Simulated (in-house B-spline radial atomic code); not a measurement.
**Ionising Th37+ with different functionals**

Computed with a B-spline radial code for spherical atoms: scalar-relativistic (spin-free X2C) Hamiltonian, Fermi nucleus of rms radius 5.7848 fm, spin-polarised at highest spin, spherical fractional occupations for the functionals. The ionisation energy is the difference of two self-consistent energies, [Kr] 4d10 4f7 → [Kr] 4d10 4f6, without Breit or QED terms; ε is the level of the shell that loses the electron (its least bound occupied spin orbital). There is no spin-orbit coupling in this Hamiltonian.

Hybrids are left out here: with spherical fractional occupations of an open shell their exact exchange keeps a self-interaction that integer-occupation calculations don't have.

| method | rung | ΔSCF (eV) | -ε(4f) (eV) |
| --- | --- | --- | --- |
| RPBE | GGA | 1613.65 | 1580.09 |
| AM05 | GGA | 1613.64 | 1580.07 |
| BLYP | GGA | 1613.27 | 1579.69 |
| r2SCAN | meta-GGA | 1615.85 | 1582.57 |

Question: How do they compare with the NIST value?

Answer: NIST lists 1600 eV ± 80 (tabulated theory, ground level to ground level). Errors run from +13.27 to +15.85 eV; all lie within about twice that uncertainty, so the table can't rank the methods.

Time and hardware: 4 timed runs behind this took 0.15 to 0.26 s of wall time each, on one thread (processor not recorded).
